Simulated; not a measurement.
A nudged elastic band was laid between two geometries of H2O + H6N2Si (12 atoms, charge 0, multiplicity 1).

These are results of an electronic-structure code, RKS PBE0-D4/6-31G*, not measurements.

- movable images: 5
- climbing image: yes
- spring: 5.0 eV/Å²
- optimiser: quadratic models (default)
- start path: through a guess of the saddle point
- force threshold: 0.03 eV/Å
- iteration limit: 60
- end points: relaxed

Initial state:

```xyz
12
Properties=species:S:1:pos:R:3
Si 0.388 -0.158 -0.396
H -0.002 -0.616 0.986
N 2.023 0.319 -0.644
H 2.721 -0.365 -0.900
H 2.420 1.090 -0.125
N -0.639 1.186 -0.650
H -1.510 1.254 -0.129
H -0.654 1.678 -1.532
H 0.249 -1.361 -1.278
O -2.774 0.527 1.340
H -3.112 -0.272 0.915
H -1.984 0.219 1.807
```

Final state:

```xyz
12
Properties=species:S:1:pos:R:3
Si -0.301 0.072 -0.829
H -0.757 -0.002 3.513
N 1.376 0.100 -0.470
H 1.935 -0.736 -0.565
H 1.744 0.726 0.232
N -0.734 1.678 -1.220
H -1.697 1.976 -1.197
H -0.162 2.238 -1.833
H -0.411 -1.009 -1.860
O -1.401 -0.303 0.369
H -1.558 -1.249 0.472
H -0.909 0.009 2.782
```

Q: What changes between the two ends?

A: Bonds broken: Si1–H2, O10–H12. Bonds formed: Si1–O10, H2–H12. H2O + H6N2Si becomes H2 + H6N2OSi.

Q: Give the energies along the band, and the barrier.

A: The forces met the threshold. The highest image is number 3 of 0 to 6, 35.7 kcal/mol above the first end and 54.4 kcal/mol above the last; the last end lies 18.7 kcal/mol below the first. Neighbouring images differ by up to 1.8 eV, so the band resolves the path poorly. A vibrational analysis at the climbing image gives one clearly imaginary mode, 1276i cm⁻¹: a first-order saddle point. The orbitals stay closed-shell, which can raise the energy where a bond breaks towards radicals; this wasn't checked here.

| image | path coordinate (Å) | energy (kcal/mol) | Si1–H2 (Å) | O10–H12 (Å) | Si1–O10 (Å) |
| --- | --- | --- | --- | --- | --- |
| 0 | 0.00 | 0.0 | 1.51 | 0.97 | 3.67 |
| 1 | 1.25 | 0.5 | 1.50 | 0.97 | 3.36 |
| 2 | 2.50 | 4.1 | 1.51 | 0.97 | 2.71 |
| 3 | 3.75 | 35.7 | 1.80 | 1.26 | 1.93 |
| 4 | 4.98 | -6.5 | 2.74 | 1.93 | 1.69 |
| 5 | 6.20 | -18.3 | 3.72 | 2.34 | 1.67 |
| 6 | 7.43 | -18.7 | 4.37 | 2.48 | 1.67 |

Q: What is the geometry of the highest image?

A: 
```xyz
12
Properties=species:S:1:pos:R:3:forces:R:3
Si -0.232 0.064 -0.227 -0.01 0.00 0.00
H 0.067 -0.016 1.547 0.00 0.00 0.00
N 1.481 0.224 -0.516 0.00 0.00 -0.01
H 2.012 -0.632 -0.610 0.00 0.00 0.00
H 2.017 0.912 -0.001 0.00 0.00 0.00
N -0.795 1.574 -0.764 0.00 0.00 0.00
H -1.744 1.881 -0.616 0.00 0.00 0.00
H -0.228 2.178 -1.338 0.00 0.00 0.00
H -0.398 -1.272 -0.877 0.00 0.00 0.00
O -1.909 -0.175 0.708 0.00 0.01 0.00
H -2.233 -1.081 0.599 0.00 0.00 0.00
H -0.914 -0.157 1.488 0.00 0.00 0.00
```

Time of the run: 5.8 min on 1 thread of Arm Neoverse V1 (shared host), peak memory 0.16 GiB.
